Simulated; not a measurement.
Reactions of BBrH₃NS (`NB(S)Br`).

Program: an electronic-structure code. Geometries: PBE0-D4/def2-TZVP. ΔE: electronic, gas phase. CCSD(T)/CBS is the MP2 limit (def2-TZVPP, def2-QZVPP) plus CCSD(T) − MP2 in def2-TZVPP, frozen cores. This one scheme is used for every species. For Br, Ge outer-core shells are correlated without core-valence functions, which leaves a few kJ/mol of doubt a bond. Scalar relativity is left out up to krypton. One conformer a species, not always the lowest.

```
                                                         reaction  CCSD/CBS(def2) (kJ/mol)
               `NB(S)Br` + `[AlH2][SH]` → `NB(S)S` + `[AlH2][Br]`                      -27
                    `NB(S)Br` + `CO[Si]C` → `CB(N)S` + `CO[Si]Br`                      -87
        `NB(S)Br` + `COB(S)O[SiH3]` → `COB(S)Br` + `NB(S)O[SiH3]`                       13
    `NB(S)Br` + `C[SiH2][SiH2]Br` → `NB(Br)Br` + `C[SiH2][SiH2]S`                       26
  `NB(S)Br` + `CC[SiH](N)[SiH3]` → `CCB(N)S` + `N[SiH]([SiH3])Br`                      -46
                        `NB(S)Br` + `N#CCF` → `NB(F)S` + `N#CCBr`                      -87
        `NB(S)Br` + `ClC1=C[SiH2]1` → `NB(S)Cl` + `BrC1=C[SiH2]1`                      -12
               `NB(S)Br` + `[SH][GeH]` → `SB(S)Br` + `[NH2][GeH]`                       74
`NB(S)Br` + `C[O][Al]([F])[O]C` → `COB(N)S` + `C[O][Al]([F])[Br]`                      -67
                  `NB(S)Br` + `CCC(=N)N` → `CCB(S)Br` + `N=C(N)N`                      100
```

(1) Give the CCSD(T)/CBS values in the same order. (Best estimate.)

Largest T1 diagnostic: 0.015, for `[NH2][GeH]`.

## Answers

(1) The program gave: -26, -87, 12, 25, -45, -86, -12, 71, -67, 99 kJ/mol.

Wall times of runs on species here (4 to 16 atoms): PBE0-D4/def2-TZVPP single point (31 runs), 1.1 to 8 s each on 2 to 4 threads, plus one NVIDIA H100 GPU for 2 of the runs; PBE0-D4/def2-TZVP vibrational analysis (26 runs), 20 s to 3.9 min each on 2 to 4 threads, plus one NVIDIA H100 GPU for 2 of the runs. They ran on various AMD EPYC, Arm Neoverse and Intel Xeon processors (where recorded). Some hosts and some GPUs were shared, and the program was a development build.
